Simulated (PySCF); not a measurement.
Lowest triplet excitation (TDA) (eV) of eight compounds of closed-shell metals: TDDFT-PBE beside TDDFT-B3LYP, computed with PySCF for isolated molecules in the bases named; differences from unrounded values. The eight are the first of their class met in an unordered collection, after screening for sound electronic states; none was chosen by its value. Each molecule has one DFT geometry for both levels.

```csv
molecule,basis,TDDFT-B3LYP,TDDFT-PBE,difference
"Ga(F)2(Cl)(OH2) (ClF2GaH2O), SMILES O.[F][Ga]([F])[Cl] (of its parts, which are bonded in the computed structure), neutral, multiplicity 1",def2-SVPD,6.05,?,?
"GaFBr₂, SMILES [F][Ga]([Br])[Br]",def2-SVPD,4.75,?,?
"Zn(OH)(OSiH3) (H4O2SiZn), SMILES [Zn]([O][SiH3])[OH]",def2-SVPD,4.97,?,?
"Al(H)(Cl)(NMe2) (C2H7AlClN), SMILES C[N](C)[AlH][Cl]",def2-SVPD,4.14,3.70,-0.44
"CH7AlO2Si, SMILES C[SiH2][Al]([OH])[OH]",def2-SVPD,4.93,4.68,-0.25
"Ga(H)2(F)(AsH3) (AsFGaH₅), SMILES [AsH3].[F][GaH2] (of its parts, which are bonded in the computed structure), neutral, multiplicity 1",def2-SVPD,5.93,5.38,-0.55
"C3H8Mg, SMILES [CH2](C)[Mg][CH3]",def2-SVPD,3.90,3.68,-0.22
"Ga(Me)2(Cl) (C₂H₆ClGa), SMILES [CH3][Ga]([Cl])[CH3]",def2-SVPD,5.02,4.72,-0.30
```

Complete the blanks. (The exact figures need the calculation; the answer reports its results.)


- Zn(OH)(OSiH3) (H4O2SiZn), SMILES [Zn]([O][SiH3])[OH], TDDFT-PBE: 4.44
- Zn(OH)(OSiH3) (H4O2SiZn), SMILES [Zn]([O][SiH3])[OH], difference: -0.53
- GaFBr₂, SMILES [F][Ga]([Br])[Br], TDDFT-PBE: 4.38
- GaFBr₂, SMILES [F][Ga]([Br])[Br], difference: -0.37
- Ga(F)2(Cl)(OH2) (ClF2GaH2O), SMILES O.[F][Ga]([F])[Cl] (of its parts, which are bonded in the computed structure), neutral, multiplicity 1, TDDFT-PBE: 5.49
- Ga(F)2(Cl)(OH2) (ClF2GaH2O), SMILES O.[F][Ga]([F])[Cl] (of its parts, which are bonded in the computed structure), neutral, multiplicity 1, difference: -0.56

TDDFT-PBE lies below TDDFT-B3LYP in 8 and above it in 0 of the eight; the mean signed difference is -0.40 and the largest -0.56 eV.
